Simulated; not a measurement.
# Nudged elastic band run: Ag₁₂H₂C

input.yaml

```yaml
crystal:
  lattice:
    - [5.784133, 0.0, 0.0]
    - [2.892067, 5.009207, 0.0]
    - [0.0, 0.0, 16.722725]
  atoms:
    - { symbol: Ag, position: [0.1666667, 0.1666667, 0.0597989] }
    - { symbol: Ag, position: [0.6666667, 0.1666667, 0.0597989] }
    - { symbol: Ag, position: [0.1666667, 0.6666667, 0.0597989] }
    - { symbol: Ag, position: [0.6666667, 0.6666667, 0.0597989] }
    - { symbol: Ag, position: [-0.16793297, 0.33578161, 0.20894555] }
    - { symbol: Ag, position: [0.33315497, 0.33399562, 0.21539616] }
    - { symbol: Ag, position: [-0.16526449, 0.83130403, 0.20407244] }
    - { symbol: Ag, position: [0.33440479, 0.83110477, 0.20446892] }
    - { symbol: Ag, position: [0.00360182, -0.00759005, 0.34436211] }
    - { symbol: Ag, position: [0.50379732, -0.00707845, 0.34778065] }
    - { symbol: Ag, position: [0.00694309, 0.49760361, 0.35859907] }
    - { symbol: Ag, position: [0.49513305, 0.49655509, 0.3597567] }
    - { symbol: C, position: [0.68239095, 0.63627741, 0.44591475] }
    - { symbol: H, position: [0.58349933, 0.82625824, 0.47923365] }
    - { symbol: H, position: [0.76805121, 0.4773545, 0.49130123] }
basis:
  ecutwfc: 420.0
kpoints:
  mp_grid: { grid: [3, 3, 1] }
hamiltonian:
  xc: pbe
scf:
  occupations: { method: gaussian, width: 0.1 }
  lower_state_search: "off"
neb:
  images: 5
  f_tol: 0.05
  initial_path: idpp
  max_iterations: 51
  optimiser: fire
  spring: 2.0
  constraints: [{ sites: [0, 1, 2, 3] }]
  final_atoms:
    - { symbol: Ag, position: [0.1666667, 0.1666667, 0.0597989] }
    - { symbol: Ag, position: [0.6666667, 0.1666667, 0.0597989] }
    - { symbol: Ag, position: [0.1666667, 0.6666667, 0.0597989] }
    - { symbol: Ag, position: [0.6666667, 0.6666667, 0.0597989] }
    - { symbol: Ag, position: [-0.16684499, 0.33399562, 0.21539616] }
    - { symbol: Ag, position: [0.33206707, 0.33578161, 0.20894555] }
    - { symbol: Ag, position: [-0.16559517, 0.83110477, 0.20446892] }
    - { symbol: Ag, position: [0.33473555, 0.83130403, 0.20407244] }
    - { symbol: Ag, position: [0.00379736, -0.00707845, 0.34778065] }
    - { symbol: Ag, position: [0.50360186, -0.00759005, 0.34436211] }
    - { symbol: Ag, position: [-0.00486691, 0.49655509, 0.3597567] }
    - { symbol: Ag, position: [0.50694313, 0.49760361, 0.35859907] }
    - { symbol: C, position: [1.18239099, 0.63627741, 0.44591475] }
    - { symbol: H, position: [1.08349937, 0.82625824, 0.47923365] }
    - { symbol: H, position: [1.26805125, 0.4773545, 0.49130123] }
  order_check: true
```

Command:

```bash
$ dft run input.yaml --threads 4 --pin off --max-ram 10240MiB --backend cpu --events-out ev --progress --plain --runs-dir out
```

Output, in part (warnings, iteration lines):

```
NEB end point (image 0): max|allowed force component| = 2.337e-2 eV/Å (the criterion of neb.relax_end_points is 1.000e-2)
NEB end point (image 6): max|allowed force component| = 2.337e-2 eV/Å (the criterion of neb.relax_end_points is 1.000e-2)
NEB iter   1: max|band force component| = 5.810e0 eV/Å  barrier→ = 1.2521 eV  barrier← = 1.2521 eV  Δτ_max = 0.0914 Å  (66 SCF iters)
NEB iter   2: max|band force component| = 1.324e0 eV/Å  barrier→ = 0.6845 eV  barrier← = 0.6845 eV  Δτ_max = 0.1032 Å  (43 SCF iters)
NEB iter   3: max|band force component| = 2.977e0 eV/Å  barrier→ = 0.9315 eV  barrier← = 0.9315 eV  Δτ_max = 0.0114 Å  (41 SCF iters)
NEB iter   4: max|band force component| = 2.520e0 eV/Å  barrier→ = 0.8520 eV  barrier← = 0.8520 eV  Δτ_max = 0.0211 Å  (31 SCF iters)
NEB iter   5: max|band force component| = 1.769e0 eV/Å  barrier→ = 0.7310 eV  barrier← = 0.7310 eV  Δτ_max = 0.0275 Å  (35 SCF iters)
NEB iter   6: max|band force component| = 8.500e-1 eV/Å  barrier→ = 0.6347 eV  barrier← = 0.6347 eV  Δτ_max = 0.0312 Å  (36 SCF iters)
NEB iter   7: max|band force component| = 1.186e0 eV/Å  barrier→ = 0.6289 eV  barrier← = 0.6289 eV  Δτ_max = 0.0012 Å  (36 SCF iters)
NEB iter   8: max|band force component| = 1.143e0 eV/Å  barrier→ = 0.6267 eV  barrier← = 0.6267 eV  Δτ_max = 0.0024 Å  (20 SCF iters)
[... lines left out ...]
NEB iter  51: max|band force component| = 2.625e-1 eV/Å  barrier→ = 0.2880 eV  barrier← = 0.2880 eV  CI = image 3  Δτ_max = 0.0173 Å  (26 SCF iters)
Error: NEB band did not converge after 51 iterations: max|band force component| = 2.62e-1 eV/Å (threshold 5.0e-2); raise `neb.max_iterations` in a new run, which can start from the last band evaluated (`neb.initial_path`, with `crystal.atoms` and `neb.final_atoms` set to its first and last images), …
```

The run ended unconverged. The band didn't meet its force threshold, so its energies are provisional: the largest band force was still 0.26 eV/Å, and over the last iterations the top moved between 0.29 and 0.31 eV. Limits of this set-up: coarse k mesh, thin slab, slab without dipole correction.

Final band (atoms are numbered from 1 in the order of the input):

| image | path coordinate (Å) | energy (eV) | Ag10–C13 (Å) | Ag9–C13 (Å) |
| --- | --- | --- | --- | --- |
| 0 | 0.00 | 0.000 | 2.43 | 3.65 |
| 1 | 0.95 | 0.059 | 2.41 | 3.55 |
| 2 | 1.92 | 0.263 | 2.25 | 3.01 |
| 3 | 2.89 | 0.288 | 2.46 | 2.45 |
| 4 | 3.92 | 0.242 | 2.99 | 2.22 |
| 5 | 4.93 | 0.062 | 3.54 | 2.40 |
| 6 | 5.91 | 0.000 | 3.65 | 2.43 |

The run took 26 min on 4 threads of Intel(R) Xeon(R) Platinum 8175M CPU @ 2.50GHz (Skylake/Cascade Lake) (shared host), peak memory 2.6 GiB.
